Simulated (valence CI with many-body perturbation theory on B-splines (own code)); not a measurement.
# E1 line list for Cn⁸¹⁺

Method: valence CI with perturbative core correlation (CI+MBPT): three valence electrons over a frozen Dirac-Fock core [Ar] 3d10, a basis of 11 s, 11 p, 10 d, 8 f, 5 g, 2 h functions for each j, with the one-electron correlation potential Σ1, the two-electron term Σ2, the three-electron term Σ3, Breit, model QED; selected CI, second order for the rest, scaled by the run's own slope (own B-spline code, finite nucleus).

The last digits are not significant, and no measured levels were compared; by estimate large intervals hold to a few tenths of a per cent, small ones and those within an open d or f shell to about a per cent. The list stops below the first excitations out of the core. The start configuration was taken from a lighter ion of the sequence.

Lines 101 to 150 of 600 in falling wavelength, among levels below 26284 × 10³ cm⁻¹, chosen from the strongest by gf and those to the six lowest levels. Wavelengths and rates use the calculated energies. Electric multipoles are in the length gauge with retardation, E1 and E2 with the static RPA response of the core. Weak lines are less certain than strong ones. Lines between different terms over intervals too small for the method are left out, as are lines whose strength nearly cancels. Where a level lies close to another of its J and parity, the split of strength between their lines is uncertain. The highest levels of a list are the least certain.

Levels are named by their leading jj configuration (3d3/2^4 stands for four electrons in 3d with j = 3/2), which in mixed levels can hold well under half, so a name can repeat and another be missing. Letters in brackets count levels of one name in rising energy.

| λ vac (Å) | Upper | Lower | A (s⁻¹) | log gf | Branch % |
| --- | --- | --- | --- | --- | --- |
| 54.04 | (4p1/2 4p3/2 4d5/2) J=7/2 [b] | (4s 4p3/2 4d5/2) J=7/2 [a] | 4.56e+10 | -0.80 | 0.2 |
| 53.78 | (4p1/2 4p3/2^2) J=5/2 | (4s 4p3/2^2) J=5/2 | 8.32e+10 | -0.66 | 0.3 |
| 53.30 | (4p1/2 4d3/2 4d5/2) J=3/2 [b] | (4s 4d3/2 4d5/2) J=5/2 [b] | 5.72e+10 | -1.01 | 0.2 |
| 53.28 | (4p1/2 4p3/2 4d5/2) J=9/2 | (4s 4p3/2 4d5/2) J=9/2 | 7.78e+10 | -0.48 | 0.5 |
| 53.23 | (4p1/2 4p3/2 4d3/2) J=5/2 [b] | (4s 4p3/2 4d3/2) J=7/2 | 1.30e+11 | -0.48 | 0.2 |
| 53.08 | (4p1/2 4p3/2 4f5/2) J=5/2 [b] | (4s 4p3/2 4f5/2) J=7/2 [a] | 4.29e+10 | -0.96 | 0.2 |
| 51.99 | (4p1/2 4p3/2 4d3/2) J=3/2 [b] | (4s 4p3/2 4d3/2) J=5/2 [a] | 8.33e+10 | -0.87 | 0.1 |
| 51.59 | (4p1/2^2 4d3/2) J=3/2 | (4s 4p1/2 4d3/2) J=3/2 [a] | 5.34e+10 | -1.07 | 12.5 |
| 50.46 | (4p1/2^2 4p3/2) J=3/2 | (4s 4p1/2 4p3/2) J=3/2 [a] | 4.50e+10 | -1.16 | 0.3 |
| 48.23 | (4s 4p1/2 4d3/2) J=3/2 [a] | (4s 4p1/2 4p3/2) J=3/2 [b] | 5.75e+10 | -1.10 | 3.9 |
| 45.39 | (4s 4p1/2 4d3/2) J=5/2 | (4s 4p1/2 4p3/2) J=3/2 [b] | 1.74e+10 | -1.49 | 12.3 |
| 45.21 | (4p1/2 4p3/2 4d3/2) J=5/2 [a] | (4p1/2 4p3/2^2) J=5/2 | 8.11e+10 | -0.83 | 0.4 |
| 44.86 | (4p1/2 4d3/2 4d5/2) J=7/2 | (4p1/2 4p3/2 4d5/2) J=5/2 [a] | 3.02e+10 | -1.14 | 0.6 |
| 44.84 | (4s 4p1/2 4d3/2) J=3/2 [a] | (4s 4p1/2 4p3/2) J=5/2 | 1.99e+10 | -1.62 | 1.4 |
| 43.49 | (4p1/2 4d3/2^2) J=5/2 | (4p1/2 4p3/2 4d3/2) J=3/2 [a] | 4.97e+10 | -1.07 | 0.5 |
| 43.41 | (4s 4d3/2 4f5/2) J=7/2 [a] | (4s 4d3/2 4d5/2) J=7/2 | 3.75e+10 | -1.07 | 0.1 |
| 43.25 | (4p1/2 4d3/2 4d5/2) J=9/2 | (4p1/2 4p3/2 4d5/2) J=9/2 | 1.11e+11 | -0.51 | 2.5 |
| 43.14 | (4p1/2^2 4d3/2) J=3/2 | (4p1/2^2 4p3/2) J=3/2 | 1.00e+11 | -0.95 | 23.4 |
| 42.83 | (4p1/2 4d3/2^2) J=5/2 | (4p1/2 4p3/2 4d3/2) J=5/2 [a] | 6.67e+10 | -0.96 | 0.7 |
| 42.51 | (4p1/2 4d3/2^2) J=3/2 | (4p1/2 4p3/2 4d3/2) J=5/2 [b] | 7.08e+10 | -1.11 | 0.1 |
| 42.37 | (4s 4p1/2 4d3/2) J=5/2 | (4s 4p1/2 4p3/2) J=5/2 | 7.04e+10 | -0.94 | 49.7 |
| 42.35 | (4s 4p1/2 4d3/2) J=3/2 [a] | (4s 4p1/2 4p3/2) J=3/2 [a] | 1.96e+10 | -1.68 | 1.3 |
| 41.82 | (4s 4p1/2 4d3/2) J=1/2 | (4s 4p1/2 4p3/2) J=3/2 [b] | 7.10e+09 | -2.43 | 0.0 |
| 41.11 | (4s 4p1/2 4d3/2) J=3/2 [b] | (4s 4p1/2 4p3/2) J=3/2 [b] | 1.31e+10 | -1.88 | 0.0 |
| 40.17 | (4s^2 4d3/2) J=3/2 | (4s^2 4p3/2) J=3/2 | 4.18e+10 | -1.39 | 0.1 |
| 40.14 | (4s 4p1/2 4d3/2) J=5/2 | (4s 4p1/2 4p3/2) J=3/2 [a] | 1.37e+09 | -2.70 | 1.0 |
| 39.80 | (4s 4d3/2 4f5/2) J=9/2 | (4s 4p3/2 4f5/2) J=9/2 | 6.39e+10 | -0.82 | 0.2 |
| 39.00 | (4s 4p3/2 4f5/2) J=9/2 | (4s 4p3/2 4d5/2) J=9/2 | 5.60e+10 | -0.89 | 0.3 |
| 38.62 | (4s 4p1/2 4d3/2) J=3/2 [b] | (4s 4p1/2 4p3/2) J=5/2 | 8.46e+08 | -3.12 | 0.0 |
| 37.32 | (4s 4p1/2 4d3/2) J=1/2 | (4s 4p1/2 4p3/2) J=3/2 [a] | 1.98e+10 | -2.08 | 0.0 |
| 36.76 | (4s 4p1/2 4d3/2) J=3/2 [b] | (4s 4p1/2 4p3/2) J=3/2 [a] | 3.88e+10 | -1.50 | 0.1 |
| 36.30 | (4s 4p3/2 4f7/2) J=9/2 [a] | (4s 4p3/2 4d5/2) J=7/2 [b] | 4.19e+10 | -1.08 | 1.9 |
| 35.67 | (4p1/2 4p3/2 4f7/2) J=5/2 [a] | (4p1/2 4p3/2 4d5/2) J=5/2 [b] | 1.07e+11 | -0.91 | 0.5 |
| 35.62 | (4s 4p3/2 4f7/2) J=7/2 [b] | (4s 4p3/2 4d5/2) J=5/2 [b] | 3.88e+11 | -0.23 | 1.2 |
| 35.54 | (4p1/2 4p3/2 4f7/2) J=7/2 [b] | (4p1/2 4p3/2 4d5/2) J=7/2 [b] | 1.20e+11 | -0.74 | 0.7 |
| 35.54 | (4p1/2 4p3/2 4f7/2) J=7/2 [a] | (4p1/2 4p3/2 4d5/2) J=5/2 [b] | 3.29e+11 | -0.30 | 1.3 |
| 35.35 | (4p1/2 4p3/2 4f7/2) J=9/2 [b] | (4p1/2 4p3/2 4d5/2) J=7/2 [b] | 3.24e+11 | -0.22 | 2.0 |
| 35.29 | (4s 4p3/2 4f7/2) J=3/2 | (4s 4p3/2 4d5/2) J=1/2 | 4.46e+11 | -0.48 | 23.3 |
| 35.00 | (4p1/2 4p3/2 4f7/2) J=3/2 | (4p1/2 4p3/2 4d5/2) J=1/2 | 3.85e+11 | -0.55 | 2.3 |
| 34.98 | (4p1/2 4p3/2 4f7/2) J=3/2 | (4p1/2 4p3/2 4d5/2) J=3/2 [b] | 1.07e+11 | -1.10 | 0.6 |
| 34.91 | (4s 4p3/2 4f7/2) J=9/2 [a] | (4s 4p3/2 4d5/2) J=7/2 [a] | 3.47e+11 | -0.20 | 15.8 |
| 34.91 | (4s 4p3/2 4f7/2) J=7/2 [a] | (4s 4p3/2 4d5/2) J=7/2 [a] | 1.67e+11 | -0.61 | 3.9 |
| 34.87 | (4p1/2 4p3/2 4f7/2) J=5/2 [b] | (4p1/2 4p3/2 4d5/2) J=3/2 [b] | 3.73e+11 | -0.39 | 1.6 |
| 34.54 | (4s 4p1/2 4f7/2) J=7/2 [b] | (4s 4p1/2 4d5/2) J=5/2 [b] | 6.16e+11 | -0.05 | 79.4 |
| 34.50 | (4s 4p1/2 4f7/2) J=5/2 | (4s 4p1/2 4d5/2) J=3/2 | 7.49e+11 | -0.10 | 76.1 |
| 34.48 | (4s 4p3/2 4f7/2) J=5/2 [b] | (4s 4p3/2 4d5/2) J=3/2 [b] | 5.05e+11 | -0.27 | 1.4 |
| 34.43 | (4s 4p3/2 4f7/2) J=5/2 [a] | (4s 4p3/2 4d5/2) J=3/2 [a] | 5.28e+11 | -0.25 | 17.5 |
| 34.27 | (4s 4p1/2 4f7/2) J=5/2 | (4s 4p1/2 4d5/2) J=5/2 [b] | 1.20e+11 | -0.90 | 12.2 |
| 34.15 | (4s^2 4f7/2) J=7/2 | (4s^2 4d5/2) J=5/2 | 7.80e+11 | 0.04 | 99.6 |
| 34.10 | (4p1/2^2 4f7/2) J=7/2 | (4p1/2^2 4d5/2) J=5/2 | 5.85e+11 | -0.09 | 61.7 |

Task: How does gf follow from A for the line at 53.28 Å?

Result: gf = 1.4992 × (2J+1)_upper × A / σ², with σ = 1876714 cm⁻¹ and 2J+1 = 10: gf = 0.331.

Run time: the calculation behind this took 88 s of wall time on one thread of Arm Neoverse V2. The host was shared with other jobs.
